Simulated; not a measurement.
Results of a calculation; reference values are marked as such.
Task: All-electron atom: the radium ion Ra2+ in [Rn]. Level of theory: Dirac Kohn-Sham, BLYP, spin-unpolarised, spherical densities, point nucleus; speed of light set to 13703.6 atomic units (100 times the physical value, a model run) (a radial shooting solver on a logarithmic mesh with Libxc functionals).

Spin-orbit splittings of the eigenvalues, e(l+1/2) - e(l-1/2), with zeta = 2 splitting/(2l+1) and mean radii in bohr:

| shell | occ. | splitting (eV) | zeta (eV) | <r> j=l-1/2 | <r> j=l+1/2 |
|---|---|---|---|---|---|
| 2p | 6 | 0.2291 | 0.1527 | 0.06081 | 0.06081 |
| 3p | 6 | 0.05116 | 0.03411 | 0.1710 | 0.1710 |
| 3d | 10 | 0.01411 | 0.005644 | 0.1485 | 0.1485 |
| 4p | 6 | 0.01283 | 0.008551 | 0.3886 | 0.3886 |
| 4d | 10 | 0.003191 | 0.001276 | 0.3874 | 0.3874 |
| 4f | 14 | 0.0008766 | 0.0002504 | 0.3806 | 0.3806 |
| 5p | 6 | ? | ? | 0.8625 | 0.8625 |
| 5d | 10 | 0.0005550 | 0.0002220 | 0.9849 | 0.9849 |
| 6p | 6 | 0.0004268 | 0.0002846 | 2.121 | 2.121 |

Estimate the 5p splitting.

Result: 0.002828 eV (zeta = 0.001885 eV).

Run time: the calculation behind this took 0.15 s (wall time) on one thread (processor not recorded).
